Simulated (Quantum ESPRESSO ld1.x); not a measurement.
The numbers below are computed, except where a source is named.
Po II, 83 electrons, occupied as [Xe] 4f14 5d10 6s1.5 6p3.5 (fractional occupations, a model configuration).

Code: ld1.x of Quantum ESPRESSO 7.5. Model: scalar-relativistic Kohn-Sham, LDA (Slater exchange, Perdew-Zunger correlation), spin-polarised, spherical densities, point nucleus; open shells are filled with parallel spins first.

Energy parts (hartree):
total: -22180.486
kinetic: 25255.237
electron-nucleus: -55504.194
Hartree: 8459.369
exchange-correlation: -390.899

Orbitals (lengths in bohr, moments of r in powers of bohr):
| orbital | occ. | eigenvalue (hartree) | <r^2> |
|---|---|---|---|
| 1s up | 1 | -3426.06 | 0.0003355 |
| 1s down | 1 | -3426.05 | 0.0003355 |
| 2s up | 1 | -618.669 | 0.005075 |
| 2s down | 1 | -618.668 | 0.005075 |
| 2p up | 3 | -527.836 | 0.004361 |
| 2p down | 3 | -527.834 | 0.004361 |
| 3s up | 1 | -150.401 | 0.03261 |
| 3s down | 1 | -150.399 | 0.03261 |
| 3p up | 3 | -124.553 | 0.03399 |
| 3p down | 3 | -124.551 | 0.03399 |
| 3d up | 5 | -98.9933 | 0.02816 |
| 3d down | 5 | -98.9918 | 0.02816 |
| 4s up | 1 | -35.2155 | 0.1547 |
| 4s down | 1 | -35.2132 | 0.1547 |
| 4p up | 3 | -26.7490 | 0.1778 |
| 4p down | 3 | -26.7465 | 0.1778 |
| 4d up | 5 | -17.2061 | 0.1982 |
| 4d down | 5 | -17.2033 | 0.1981 |
| 4f up | 7 | -6.72244 | 0.2191 |
| 4f down | 7 | -6.71940 | 0.2190 |
| 5s up | 1 | -6.67294 | 0.7318 |
| 5s down | 1 | -6.66670 | 0.7313 |
| 5p up | 3 | -4.25293 | 0.9546 |
| 5p down | 3 | -4.24529 | 0.9518 |
| 5d up | 5 | -1.57348 | 1.592 |
| 5d down | 5 | -1.55617 | 1.566 |
| 6s up | 1 | -0.97137 | 4.513 |
| 6s down | 0.5 | -0.91444 | 4.485 |
| 6p up | 3 | -0.52232 | 7.492 |
| 6p down | 0.5 | -0.46309 | 7.817 |

The highest occupied level is 6p down at -12.601 eV. Spin moment in Bohr magnetons: 3. Summed over all electrons, <r^2> = 63.12 bohr^2, which gives a Langevin (diamagnetic) susceptibility term of -50 x 10^-6 cm^3/mol.

Cost: the run behind this took 1.9 s on one thread (processor not recorded).
